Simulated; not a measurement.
The numbers below are computed, except where a source is named.
All-electron atom: neutral dubnium in [Rn] 5f14 6d3 7s2.

Code: a radial shooting solver on a logarithmic mesh with Libxc functionals. Model: Dirac Kohn-Sham, PBEsol, spin-unpolarised, spherical densities, finite nucleus; open shells are shared between the two j in proportion to 2j + 1; Fermi nuclear charge, rms radius 5.96 fm (estimated from 0.836 A^(1/3) + 0.57 fm).

Energy parts (hartree):
| part | energy |
|---|---|
| total | -39710.1003 |
| kinetic | 53101.8331 |
| electron-nucleus | -106680.6505 |
| Hartree | 14476.7227 |
| exchange-correlation | -608.0055 |

Orbitals (lengths in bohr, moments of r in powers of bohr; <r^-3> diverges for s and p1/2; r(90%) holds 90 % of the orbital's charge):
1s1/2: occ. 2; eigenvalue (hartree) -5917.594; r(90%) 0.0209; <r^4> 9.354e-08; small-component weight 1.75e-01
2s1/2: occ. 2; eigenvalue (hartree) -1165.923; r(90%) 0.0729; <r^4> 0.00001174; small-component weight 4.24e-02
2p1/2: occ. 2; eigenvalue (hartree) -1132.200; r(90%) 0.0621; <r^4> 6.348e-06; small-component weight 4.28e-02
2p3/2: occ. 4; eigenvalue (hartree) -854.0980; <r^-3> 57750; r(90%) 0.0784; <r^4> 0.00001576; small-component weight 3.38e-02
3s1/2: occ. 2; eigenvalue (hartree) -306.2967; r(90%) 0.177; <r^4> 0.0004186; small-component weight 1.48e-02
3p1/2: occ. 2; eigenvalue (hartree) -290.2138; r(90%) 0.169; <r^4> 0.0003436; small-component weight 1.48e-02
3p3/2: occ. 4; eigenvalue (hartree) -223.9785; <r^-3> 15210; r(90%) 0.199; <r^4> 0.0006628; small-component weight 1.22e-02
3d3/2: occ. 4; eigenvalue (hartree) -198.7227; <r^-3> 2743; r(90%) 0.177; <r^4> 0.0004049; small-component weight 1.21e-02
3d5/2: occ. 6; eigenvalue (hartree) -186.5275; <r^-3> 1928; r(90%) 0.185; <r^4> 0.0004823; small-component weight 1.15e-02
4s1/2: occ. 2; eigenvalue (hartree) -83.93697; r(90%) 0.368; <r^4> 0.008008; small-component weight 5.65e-03
4p1/2: occ. 2; eigenvalue (hartree) -76.27260; r(90%) 0.367; <r^4> 0.007845; small-component weight 5.57e-03
4p3/2: occ. 4; eigenvalue (hartree) -57.90059; <r^-3> 4312; r(90%) 0.424; <r^4> 0.01392; small-component weight 4.54e-03
4d3/2: occ. 4; eigenvalue (hartree) -45.87120; <r^-3> 751.1; r(90%) 0.423; <r^4> 0.01357; small-component weight 4.32e-03
4d5/2: occ. 6; eigenvalue (hartree) -42.71505; <r^-3> 510.8; r(90%) 0.438; <r^4> 0.01569; small-component weight 4.09e-03
4f5/2: occ. 6; eigenvalue (hartree) -26.86701; <r^-3> 135.6; r(90%) 0.425; <r^4> 0.01374; small-component weight 3.74e-03
4f7/2: occ. 8; eigenvalue (hartree) -25.96558; <r^-3> 124.3; r(90%) 0.433; <r^4> 0.01471; small-component weight 3.65e-03
5s1/2: occ. 2; eigenvalue (hartree) -20.10260; r(90%) 0.727; <r^4> 0.1239; small-component weight 2.04e-03
5p1/2: occ. 2; eigenvalue (hartree) -16.81967; r(90%) 0.750; <r^4> 0.1394; small-component weight 1.94e-03
5p3/2: occ. 4; eigenvalue (hartree) -11.84290; <r^-3> 1159; r(90%) 0.869; <r^4> 0.2510; small-component weight 1.53e-03
5d3/2: occ. 4; eigenvalue (hartree) -7.04888; <r^-3> 176.7; r(90%) 0.956; <r^4> 0.3638; small-component weight 1.30e-03
5d5/2: occ. 6; eigenvalue (hartree) -6.32390; <r^-3> 117.4; r(90%) 0.996; <r^4> 0.4293; small-component weight 1.21e-03
6s1/2: occ. 2; eigenvalue (hartree) -3.05594; r(90%) 1.58; <r^4> 2.753; small-component weight 5.22e-04
6p1/2: occ. 2; eigenvalue (hartree) -2.01260; r(90%) 1.75; <r^4> 4.163; small-component weight 4.32e-04
6p3/2: occ. 4; eigenvalue (hartree) -1.17972; <r^-3> 177.3; r(90%) 2.16; <r^4> 9.600; small-component weight 2.87e-04
5f5/2: occ. 6; eigenvalue (hartree) -0.91440; <r^-3> 19.31; r(90%) 1.38; <r^4> 1.722; small-component weight 7.46e-04
5f7/2: occ. 8; eigenvalue (hartree) -0.79188; <r^-3> 17.17; r(90%) 1.43; <r^4> 1.994; small-component weight 7.09e-04
7s1/2: occ. 2; eigenvalue (hartree) -0.23591; r(90%) 4.60; <r^4> 193.9; small-component weight 6.05e-05
6d3/2: occ. 1.2; eigenvalue (hartree) -0.13598; <r^-3> 11.00; r(90%) 3.83; <r^4> 101.0; small-component weight 1.10e-04
6d5/2: occ. 1.8; eigenvalue (hartree) -0.09444; <r^-3> 6.283; r(90%) 4.31; <r^4> 165.8; small-component weight 8.90e-05
7p1/2: occ. 0; eigenvalue (hartree) -0.07944; r(90%) 6.42; <r^4> 743.7; small-component weight 3.14e-05
7p3/2: occ. 0; eigenvalue (hartree) -0.03485; <r^-3> 8.576; r(90%) 8.72; <r^4> 2566; small-component weight 1.72e-05

The highest occupied level is 6d5/2 at -2.570 eV. The density falls to 0.001 e/bohr^3 at r = 4.90 bohr. Summed over all electrons, <r^2> = 87.50 bohr^2, which gives a Langevin (diamagnetic) susceptibility term of -69.3 x 10^-6 cm^3/mol. For comparison, the ionisation energy in NIST's Atomic Spectra Database is 6.8 eV (theoretical). In exact Kohn-Sham theory the highest level is minus the ionisation energy, but local and semilocal functionals leave it too shallow, through self-interaction and a potential that decays too fast; potentials with the right tail come closer. The electron density at the nucleus is 1.875e+07 e/bohr^3.

Beside tabulated values, note that spin-unpolarised runs miss the spin-polarisation part of the exchange energy of open shells.

Time and hardware: the run behind this took 0.26 s of wall time on one thread (processor not recorded).
